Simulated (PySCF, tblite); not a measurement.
Isomers of C5H16NPSi. Calculated harmonic vibrations of the isolated species, GFN2-xTB (tblite), most abundant isotopes, no scaling. Against measured fundamentals such values can be off by several per cent, at times by over 20. Modes of hydrogen on phosphorus and silicon can be 10 to 20 % off. One conformer each.

Electronic energies: PBE0/pcSseg-1 single points on the GFN2-xTB geometries (PySCF, gas phase).

```json
{"SMILES": "CCCP(C)(C)=N[SiH3]", "electronic energy, lowest = 0 (kcal/mol)": "0.0"}
{"SMILES": "CN([SiH2]P)C(C)(C)C", "electronic energy, lowest = 0 (kcal/mol)": "10.9"}
{"SMILES": "CC(C)(CN)C[SiH2]P", "electronic energy, lowest = 0 (kcal/mol)": "13.7"}
```

**Question.** How do GFN2-xTB zero-point energies change the relative energies?

**Answer.** 
```tsv
SMILES	ZPE (kcal/mol)	of it from modes above 1550 cm⁻¹	electronic (kcal/mol)	with ZPE, lowest = 0 (kcal/mol)	lowest mode (cm⁻¹)	rings
CCCP(C)(C)=N[SiH3]	122.4	65.1	0.0	0.0	40	0
CN([SiH2]P)C(C)(C)C	124.9	64.8	10.9	13.4	53	0
CC(C)(CN)C[SiH2]P	124.8	67.8	13.7	16.1	15	0
```

The zero-point energies span 2.5 kcal/mol, from `CCCP(C)(C)=N[SiH3]` to `CN([SiH2]P)C(C)(C)C`. The order is unchanged.

**Question.** And how do the electronic energies of GFN2-xTB itself compare?

**Answer.** `CCCP(C)(C)=N[SiH3]` 0.0; `CN([SiH2]P)C(C)(C)C` 0.2; `CC(C)(CN)C[SiH2]P` 27.8 kcal/mol, lowest = 0. Against the energies above, taken from the same isomer `CCCP(C)(C)=N[SiH3]`, the largest difference is 14.1 kcal/mol.

Wall times with 24 atoms in the input: PBE0/pcSseg-1 NMR shielding in PySCF (3 runs), 56 to 64 s each. They ran on one thread of Arm Neoverse V1 or Arm Neoverse V2. The hosts were shared with other jobs, which can slow a run.
